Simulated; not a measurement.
Results of a calculation; reference values are marked as such.
Fm78+, 22 electrons, occupied as [Ar] 3d4.

Code: a radial shooting solver on a logarithmic mesh with Libxc functionals. Model: scalar-relativistic Kohn-Sham, LB94 model potential, spin-polarised, spherical densities, finite nucleus; open shells are filled with parallel spins first (spin-orbit coupling, left out, can overturn this in heavy ions); Fermi nuclear charge, rms radius 5.89 fm (estimated from 0.836 A^(1/3) + 0.57 fm).

Energy parts (eV):
kinetic: 953714.80
electron-nucleus: -1772398.09
Hartree: 77927.85
(The LB94 potential has no energy functional, so no total or exchange-correlation energy is given.)

Orbitals (lengths in bohr, moments of r in powers of bohr; r(90%) holds 90 % of the orbital's charge):
orbital  occ.  eigenvalue (eV)  <1/r>  r(90%)
1s down     1        -149571.0  143.9  0.0224
1s up       1        -149570.2  143.9  0.0224
2s down     1        -34099.95  34.17  0.0783
2s up       1        -34099.86  34.15  0.0784
2p up       3        -28685.95  27.09  0.0781
2p down     3        -28685.75  27.10  0.0781
3s up       1        -13017.79  13.00   0.183
3s down     1        -12981.50  12.98   0.184
3p up       3        -11498.15  11.05   0.193
3p down     3        -11463.49  11.03   0.193
3d up       4        -10488.91  10.16   0.178
3d down     0        -10454.86  10.16   0.178

The highest occupied level is 3d up at -10488.9 eV. Spin moment in Bohr magnetons: 4.

Run time: the calculation behind this took 0.14 s (wall time) on one thread (processor not recorded).
